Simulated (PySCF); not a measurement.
**Dipole response of At⁻ (astatine, charge -1)**

[Rn], closed-shell 1S. All numbers are calculated (PySCF 2.14, scalar relativity by spin-free X2C-1e, in aug-cc-pwCVTZ-DK3 with one added diffuse shell each of s, d, f type (12s10p9d6f1g, 138 functions)). Coupled (time-dependent) response in atomic units; α is the mean over directions.

```json
{"method": "PBE", "mean α (bohr³)": "95.44", "C₆ (like pair)": "1506", "S(−4)": "3475"}
```

S(−4) is the Cauchy moment in α(ω) = α(0) + S(−4) ω² + …

α(iu) at PBE:

| u (hartree) | α(iu) (bohr³) |
| --- | --- |
| 0 | 95.44 |
| 0.0500 | 87.91 |
| 0.100 | 73.41 |
| 0.200 | 49.63 |
| 0.300 | 35.20 |
| 0.500 | 20.26 |
| 0.750 | 12.10 |
| 1.00 | 8.203 |
| 1.50 | 4.691 |
| 2.00 | 3.147 |
| 3.00 | 1.765 |
| 5.00 | 0.8025 |

For an ion, C₆ is the dispersion term alone; charge-induced terms of lower order in 1/R come first.

Spin-orbit coupling, which splits the p, d and f shells strongly at this Z, is absent. The outer electron is barely bound at this level, so radii and moments hang on the diffuse functions.
